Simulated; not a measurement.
Results of a calculation; reference values are marked as such.
Rf III, configuration [Rn] 5f13 6d1 7s2 (not the ground configuration). Code: a radial shooting solver on a logarithmic mesh with Libxc functionals. Model: Dirac Kohn-Sham, PBEsol, spin-unpolarised, spherical densities, point nucleus; open shells are shared between the two j in proportion to 2j + 1.

Unscreened Slater integrals over Kohn-Sham orbitals (cm^-1). Large and small components are both included.

integral          value
F0(6d5/2,6d5/2)   90696
F2(6d5/2,6d5/2)   48232
F4(6d5/2,6d5/2)   32100
F0(6d5/2,6d3/2)   93143
F2(6d5/2,6d3/2)   49391
G2(6d5/2,6d3/2)   49219
G4(6d5/2,6d3/2)   32778
F0(6d5/2,7s1/2)   78651
G2(6d5/2,7s1/2)   31190
F0(6d5/2,5f7/2)  113510
F2(6d5/2,5f7/2)   33400
F4(6d5/2,5f7/2)   16742
G1(6d5/2,5f7/2)   14431
G3(6d5/2,5f7/2)   11757
G5(6d5/2,5f7/2)  9127.1
F0(6d3/2,6d3/2)   95851
F2(6d3/2,6d3/2)   50946
F0(6d3/2,7s1/2)   79985
G2(6d3/2,7s1/2)   28724
F0(6d3/2,5f7/2)  119210
F2(6d3/2,5f7/2)   37216
G3(6d3/2,5f7/2)   14056
G5(6d3/2,5f7/2)   10823
F0(7s1/2,7s1/2)   71874
F0(7s1/2,5f7/2)   90733
G3(7s1/2,5f7/2)  4839.7
F0(5f7/2,5f7/2)  214070
F2(5f7/2,5f7/2)  107180
F4(5f7/2,5f7/2)   70486
F6(5f7/2,5f7/2)   51972

Timing: the calculation behind this took 0.24 s of wall time on one thread (processor not recorded).
